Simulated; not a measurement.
Fm X, configuration [Rn] 5f5.

Method: scalar-relativistic Kohn-Sham, r2SCAN, spin-polarised, spherical densities, finite nucleus; open shells are filled with parallel spins first (spin-orbit coupling, left out, can overturn this in heavy ions); meta-GGA in the generalised Kohn-Sham scheme; Fermi nuclear charge, rms radius 5.89 fm (estimated from 0.836 A^(1/3) + 0.57 fm); computed with a radial shooting solver on a logarithmic mesh with Libxc functionals.

Energy parts (eV):
| part | energy |
|---|---|
| total | -943570.15 |
| kinetic | 1153168.06 |
| electron-nucleus | -2414253.45 |
| Hartree | 332319.43 |
| exchange-correlation | -14804.20 |

Orbitals (lengths in bohr, moments of r in powers of bohr; <r^-3> diverges for s and p1/2; r(max) is where P^2 peaks):
orbital	occ.	eigenvalue (eV)	r(max)	<r^-3>	<1/r>
1s down	1	-142871.5	0.006917	-	143.7
1s up	1	-142871.5	0.006917	-	143.7
2s up	1	-27779.07	0.04224	-	33.97
2s down	1	-27779.06	0.04224	-	33.97
2p up	3	-22358.41	0.03707	68360	26.91
2p down	3	-22358.39	0.03707	68360	26.91
3s up	1	-7335.715	0.1203	-	12.41
3s down	1	-7334.296	0.1203	-	12.42
3p up	3	-5855.181	0.1252	17180	10.46
3p down	3	-5853.663	0.1252	17180	10.46
3d up	5	-4729.159	0.1030	1749	9.590
3d down	5	-4727.992	0.1029	1749	9.591
4s up	1	-2084.531	0.2668	-	5.439
4s down	1	-2083.913	0.2668	-	5.436
4p up	3	-1600.939	0.2891	4731	4.677
4p down	3	-1600.575	0.2891	4725	4.675
4d up	5	-1169.708	0.2916	446.9	4.215
4d down	5	-1169.210	0.2916	446.5	4.214
4f up	7	-734.9671	0.2497	103.0	3.873
4f down	7	-733.8144	0.2499	102.9	3.872
5s up	1	-603.9199	0.5438	-	2.511
5s down	1	-600.0270	0.5423	-	2.524
5p up	3	-448.4500	0.6069	1227	2.150
5p down	3	-443.2511	0.6050	1243	2.160
5d up	5	-297.7037	0.6717	101.5	1.838
5d down	5	-291.8096	0.6698	102.5	1.844
6s up	1	-200.0937	1.088	-	1.184
6s down	1	-196.3665	1.094	-	1.166
5f up	5	-154.0374	0.7764	16.21	1.438
6p up	3	-153.4856	1.258	294.3	0.9949
6p down	3	-151.0754	1.267	282.2	0.9793
5f down	0	-148.3794	0.7764	16.07	1.429

The highest occupied level is 6p down at -151.08 eV. For comparison, the ionisation energy in NIST's Atomic Spectra Database is 162 eV (theoretical). In exact Kohn-Sham theory the highest level is minus the ionisation energy, but local and semilocal functionals leave it too shallow, through self-interaction and a potential that decays too fast; potentials with the right tail come closer. The density falls to 0.001 e/bohr^3 at r = 2.69 bohr.

Run time: the calculation behind this took 0.31 s of wall time on one thread (processor not recorded).
